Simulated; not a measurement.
Results of a calculation; reference values are marked as such.
All-electron atom: Xe in [Xe] (the NIST ground configuration).

Code: a radial shooting solver on a logarithmic mesh with Libxc functionals. Model: scalar-relativistic Kohn-Sham, BLYP, spin-polarised, spherical densities, finite nucleus; Fermi nuclear charge, rms radius 4.7859 fm.

Energy parts (Ry):
| part | energy |
|---|---|
| total | -14895.43356 |
| kinetic | 15663.65492 |
| electron-nucleus | -36050.09965 |
| Hartree | 5865.51234 |
| exchange-correlation | -374.50117 |

Orbitals (lengths in bohr, moments of r in powers of bohr):
orbital  occ.  eigenvalue (Ry)      <r^2>
1s          2        -2526.533  0.0009638
2s          2        -393.2053    0.01549
2p          6        -352.8616    0.01228
3s          2        -80.39768     0.1073
3p          6        -67.36802     0.1075
3d         10        -48.03307    0.09330
4s          2        -14.48905     0.5801
4p          6        -10.36235     0.6664
4d         10         -4.34920     0.8992
5s          2         -1.44103      3.913
5p          6         -0.59191      6.241

The highest occupied level is 5p at -8.053 eV. For comparison, the ionisation energy in NIST's Atomic Spectra Database is 12.130 eV (measured). In exact Kohn-Sham theory the highest level is minus the ionisation energy, but local and semilocal functionals leave it too shallow, through self-interaction and a potential that decays too fast; potentials with the right tail come closer.

Cost: the run behind this took 0.29 s on one thread (processor not recorded).
